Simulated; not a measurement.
The numbers below are computed, except where a source is named.
Question: Cn, 112 electrons, occupied as [Rn] 5f14 6d10 7s1.75 7p0.25 (fractional occupations, a model configuration). Level of theory: Dirac Kohn-Sham, PBE, spin-unpolarised, spherical densities, point nucleus; open shells fill j = l - 1/2 first (a radial shooting solver on a logarithmic mesh with Libxc functionals). Some entries of the table are withheld. Estimate them.

orbital  occ.  eigenvalue (hartree)  <1/r> (bohr^-1)
1s1/2       2             -7091.268            192.6
2s1/2       2                   (1)            51.46
2p1/2       2             -1395.006            51.00
2p3/2       4             -994.1361            28.75
3s1/2       2             -385.4296            17.86
3p1/2       2             -365.1953            17.64
3p3/2       4             -268.2348            11.71
3d3/2       4             -240.1659            11.61
3d5/2       6             -223.7266            10.75
4s1/2       2             -109.8076            7.541
4p1/2       2             -100.3456            7.385
4p3/2       4             -72.74095            5.375
4d3/2       4             -59.10234            5.207
4d5/2       6             -54.67967            4.899
4f5/2       6             -36.78113            4.685
4f7/2       8             -35.48110            4.571
5s1/2       2             -28.30710            3.463
5p1/2       2             -24.17716            3.332
5p3/2       4             -16.29190            2.556
5d3/2       4             -10.58536            2.352
5d5/2       6              -9.47849            2.225
6s1/2       2                   (2)            1.530
6p1/2       2              -3.55895            1.405
5f5/2       6              -2.76503            1.850
5f7/2       8              -2.53330            1.801
6p3/2       4              -1.93680            1.067
6d3/2       4                   (3)              (4)
7s1/2    1.75                   (5)           0.5298
6d5/2       6                   (6)              (7)
7p1/2    0.25                   (8)           0.3887
7p3/2       0                   (9)           0.2410

Answer: 
(1) 2s1/2 eigenvalue (hartree): -1441.083
(2) 6s1/2 eigenvalue (hartree): -5.01675
(3) 6d3/2 eigenvalue (hartree): -0.38216
(4) 6d3/2 <1/r> (bohr^-1): 0.7853
(5) 7s1/2 eigenvalue (hartree): -0.35840
(6) 6d5/2 eigenvalue (hartree): -0.26540
(7) 6d5/2 <1/r> (bohr^-1): 0.7164
(8) 7p1/2 eigenvalue (hartree): -0.10645
(9) 7p3/2 eigenvalue (hartree): -0.02676

Timing: the calculation behind this took 0.24 s (wall time) on one thread of Arm Neoverse V2. The host was shared with other jobs, which can slow a run.
